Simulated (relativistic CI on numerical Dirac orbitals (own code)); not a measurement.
**Rf³⁹⁺: q coefficients and field-shift factors**

Calculated at this level of theory: Dirac-Coulomb-Breit CI, orbitals from a KLI potential per configuration, derivatives by finite differences, unscaled Slater integrals, QED left out (own radial code, finite nucleus).

Configuration list (outside the closed core [Kr] 4d10 4f14): 5s2 5p3, 5s 5p4, 5s2 5p2 5d, 5p5, 5s2 5p 5d2, 5s2 5p2 5f, 5s 5p3 5d, 5s 5p3 5f. Levels of other configurations are missing.

With x = (α/α₀)² − 1 an excitation energy changes as ω = ω₀ + qx; K = 2q/ω₀ is the relative enhancement. Terms are leading LS components, so labels can repeat. The field-shift factor is F = δν/δ⟨r²⟩ for the transition from the lowest level.

Lowest level 5s2 5p3 2P°_3/2.

```csv
Level,ω₀ (cm⁻¹),q (cm⁻¹),F (GHz/fm²)
5s2 5p2 5d 2D_3/2,1163023,65830,115
5s2 5p3 4S°_3/2,1251287,2.05e+06,-2320
5s2 5p3 2D°_5/2,1284898,2.043e+06,-2310
5s2 5p3 2P°_1/2,1330680,2.047e+06,-2310
5s2 5p2 5d 2D_5/2,1437139,315700,90.8
5s 5p4 4P_5/2,2029887,2.253e+06,-13200
5s 5p4 2S_1/2,2133402,2.26e+06,-13000
5s 5p4 2P_3/2,2143794,2.241e+06,-12600
5s2 5p2 5d 4F_5/2,2411218,2.115e+06,-2190
5s2 5p2 5d 4D_1/2,2415973,2.12e+06,-2210
5s2 5p2 5d 4F_3/2,2417030,2.122e+06,-2330
5s2 5p2 5d 2G_7/2,2446613,2.114e+06,-2170
5s2 5p2 5d 2D_5/2,2539190,2.091e+06,-2240
5s2 5p2 5d 2D_3/2,2549200,2.093e+06,-2730
5s2 5p2 5d 2P_1/2,2557345,2.095e+06,-2460
5s2 5p3 2P°_3/2,2588099,4.097e+06,-4690
5s2 5p2 5d 4D_7/2,2632843,2.349e+06,-2130
5s2 5p2 5d 2G_9/2,2670490,2.341e+06,-2120
5s2 5p2 5d 2P_3/2,2682647,2.376e+06,-2380
5s2 5p2 5d 2F_5/2,2692979,2.367e+06,-2290
5s2 5p2 5d 2D_5/2,2770405,2.342e+06,-2330
5s2 5p2 5d 2F_7/2,2772871,2.352e+06,-2140
5s2 5p2 5d 2D_3/2,2787606,2.352e+06,-2190
```

At this charge energies of transitions that change n are usually good to better than 1 %, and those within a shell (Δn = 0) to a few per cent.

Q: Which transition from the lowest level has the largest |K|?

A: 5s2 5p3 4S°_3/2 at 1251287 cm⁻¹, K = 3.28.
